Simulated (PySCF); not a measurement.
A PySCF script (with the pyscf-properties extension) for the NMR shieldings of `CC/C=P/C1CCCC1`, C8H15P, on a GFN2-xTB geometry:

```python
import basis_set_exchange as bse
import numpy as np
from pyscf import gto, dft
from pyscf.prop import nmr

atoms = """
C     3.876034    0.704547   -0.703425
C     3.287488   -0.645949   -0.291043
C     1.797866   -0.617609   -0.365324
P     0.815266   -0.719908    0.983472
C    -0.867815   -0.511965    0.188071
C    -2.013395   -0.988094    1.081133
C    -3.255182   -0.317120    0.484288
C    -2.746061    0.953829   -0.224672
C    -1.224770    0.960020   -0.035857
H     3.581936    0.955258   -1.720538
H     4.961802    0.677324   -0.653447
H     3.516406    1.486831   -0.038566
H     3.605254   -0.886373    0.725431
H     3.674387   -1.419787   -0.961691
H     1.381770   -0.485995   -1.357777
H    -0.891269   -1.050398   -0.765508
H    -1.845658   -0.632965    2.100256
H    -2.099160   -2.073771    1.110958
H    -3.989018   -0.084500    1.254792
H    -3.731084   -0.984543   -0.234783
H    -2.992661    0.918516   -1.286208
H    -3.197252    1.854639    0.189313
H    -0.957275    1.534226    0.854698
H    -0.699346    1.393549   -0.886092
"""
names = dict.fromkeys(["C", "P", "H"], "pcSseg-1")
basis = {el: gto.basis.parse(bse.get_basis(n, elements=[el], fmt="nwchem")) for el, n in names.items()}
mol = gto.M(atom=atoms, basis=basis, charge=0, verbose=0)
mf = dft.RKS(mol, xc="PBE0")
mf.grids.level = 2
mf.grids.alignment = dft.numint.BLKSIZE   # the property module wants whole blocks of grid points
mf.conv_tol = 1e-9
mf.kernel()

calc = nmr.RKS(mf)   # GIAO
C = mf.mo_coeff
Co = C[:, mf.mo_occ > 0]
resp = mf.gen_response(singlet=True, hermi=2)
def vind(x):   # induced exchange potential for any number of trial vectors
    d = np.einsum("pi,xij,qj->xpq", C, 2 * x.reshape(-1, C.shape[1], Co.shape[1]), Co, optimize=True)
    return np.einsum("xpq,pi,qj->xij", resp(d - d.transpose(0, 2, 1)), C, Co, optimize=True).ravel()
mo1, _ = nmr.rhf.solve_mo1(calc, with_cphf=vind)
sigma = calc.kernel(mo1)
for i, s in enumerate(sigma):   # ppm
    print("%2d %-2s %9.2f" % (i, mol.atom_pure_symbol(i), np.trace(s) / 3))
```

Question: What are the results?

Answer: 
```
 0 C     166.58
 1 C     151.44
 2 C     -25.96
 3 P      26.89
 4 C     137.75
 5 C     151.21
 6 C     159.38
 7 C     160.05
 8 C     148.20
 9 H      30.58
10 H      30.36
11 H      30.92
12 H      29.04
13 H      29.12
14 H      22.36
15 H      29.46
16 H      30.27
17 H      29.72
18 H      29.86
19 H      29.97
20 H      30.01
21 H      29.91
22 H      30.39
23 H      30.03
```

These numbers come from an equivalent density-fitted implementation of the same equations, which agrees with the script to about 0.01 ppm for H and up to a few tenths of a ppm for heavy atoms, so last digits may differ.

Question: Turn these shieldings into chemical shifts. References, each an isolated molecule treated in the same way: 13C (σref 186.93), 1H (σref 31.72) against TMS; 31P (σref 318.38) against H3PO4.

Answer: Averaging equivalent atoms: C 2: 212.9; C 4: 49.2; C 5/8: 37.2; C 1: 35.5; C 6/7: 27.2; C 0: 20.3; P 3: 291.5; H 14: 9.36; H 12/13: 2.64; H 15: 2.25; H 17/23: 1.84; H 18/21: 1.83; H 19/20: 1.73; H 16/22: 1.38; H 9/10/11: 1.10 ppm. Experimental scales use liquid or dissolved standards, which lie at an offset from isolated H3PO4.

Size and cost of the density-fitted run: 235 basis functions, about 2.5 core-minutes.
